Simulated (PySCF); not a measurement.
Family: strange bonding at carbon and silicon. Gas-phase values, no solvent. Each species was relaxed from one start; no search for lower structures was made at this level. Strings in code marks are SMILES.

Computed with ωB97X-D3(BJ)/def2-SVP // B3LYP-D3(BJ)/def2-SVP run with PySCF. Excitations are Tamm–Dancoff values on a coarser integration grid. The basis has no diffuse functions, so Rydberg states are missing or too high. The disilyne relaxed to a folded form, in which each silyl group leans over the central Si–Si bond and partly bridges it, unlike the open chain that its SMILES suggests.

| species | S1–T1 gap (TDA) (eV) | LUMO (eV) | S1 oscillator strength |
|---|---|---|---|
| [1.1.1]propellane `C1C23CC12C3` | 3.57 | 2.62 | 0.311 |
| pentasila[1.1.1]propellane `[SiH2]1[Si]23[SiH2][Si]12[SiH2]3` | 1.19 | -0.88 | 0.018 |
| diboryne with two imidazolylidenes `[B-](#[B-]c1[nH]cc[nH+]1)c1[nH]cc[nH+]1` | – | 2.10 | 0.000 |
| disilyne with silyl groups `[SiH3][Si]#[Si][SiH3]` | 0.68 | -0.36 | 0.002 |
| twistane `C1CC2CC3CCC2CC13` | 0.23 | 3.42 | 0.002 |
